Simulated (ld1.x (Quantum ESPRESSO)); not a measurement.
**Ac: one change to a TM potential, before and after**

actinium (Ac), norm-conserving Troullier–Martins (Kleinman–Bylander form), made with ld1.x (Quantum ESPRESSO) 7.5 (PBE, scalar-relativistic). Core [Xe] 4f14 5d10 6s2, reference 6p6 6d1.5 7s1.5 7p0. Waves: 6p (bound): rc 2.15 bohr; 6d (bound): rc 3.50 bohr; 5f channel at 0.45 Ry: rc 2.95 bohr; 7s (bound): rc 3.50 bohr. Local part: the s channel. Core correction: none.

All-electron outer shells of the reference configuration (PBE, scalar-relativistic, ld1.x):

```csv
shell,level (eV),outermost node (bohr),outermost maximum (bohr)
5d,-79.69,0.45,0.86
6s,-40.16,0.84,1.45
6p,-19.74,0.95,1.75
7s,-3.78,1.90,3.76
6d,-2.03,1.17,2.68
7p,-1.12,2.41,5.33
```

Change: core correction a·sin(br)/r model core inside 2.40 bohr.

Cutoffs: the cutoffs (Ry, on a coarse ladder) from which the occupation-weighted sum of valence levels, in a spherical-Bessel basis at the reference potential, stays within 10 and 1 mRy of its value at 400 Ry; they do not see the model core or the augmentation charge, which bear on the density cutoff. Errors are all-electron minus pseudo energies relative to the spin-unpolarised reference configuration.

Problem. What does the change do?

Solution. The potential gets neither clearly harder nor softer (35 Ry and 45 Ry → 35 Ry and 45 Ry); of the 7 tests that both files solve, the error grows in 2 and shrinks in 1 by more than 15 % and 0.3 meV (median size 2.2 → 5.2 meV); neither file shows a bound ghost. A model core, the more so a compact one, raises the density cutoff, which this test does not measure.

```csv
quantity,base,changed
"cutoff, loose",35 Ry,35 Ry
"cutoff, tight",45 Ry,45 Ry
bound ghosts,none,none
"error for 6p6 6d1 7s2 7p0, meV [ΔE -0.86 eV]",-1.6,-2.1
"error for 6p6 6d1 7s1 7p0, meV [ΔE 5.40 eV]",+2.0,+0.3
"error for 6p6 6d1 7s0 7p0, meV [ΔE 16.65 eV]",+2.2,-16
"error for 6p6 6d1 7s1 7p1, meV [ΔE 1.98 eV]",-266,-268
"error for 6p6 6d2 7s1 7p0, meV [ΔE 0.89 eV]",-4.8,-5.2
"error for 6p6 6d1 7s1.5 7p0, meV [ΔE 1.68 eV]",+0.3,-0.1
"error for 6p5 6d1 7s2 7p0, meV [ΔE 23.46 eV]",-135,-153
s: phases at 3.78 bohr within 0.05 rad from the reference energy up to (Ry; the scan ends near 5),1.1,1.1
p: phases at 3.78 bohr within 0.05 rad from the reference energy up to (Ry; the scan ends near 5),-0.4,-0.4
d: phases at 3.78 bohr within 0.05 rad from the reference energy up to (Ry; the scan ends near 5),1.1,1.1
f: phases at 3.78 bohr within 0.05 rad from the reference energy up to (Ry; the scan ends near 5),0.8,0.8
```

Cost: of two timed runs behind this, the shorter needed 2.8 s of wall time and the longer 5.3 s, on one thread (processor not recorded).
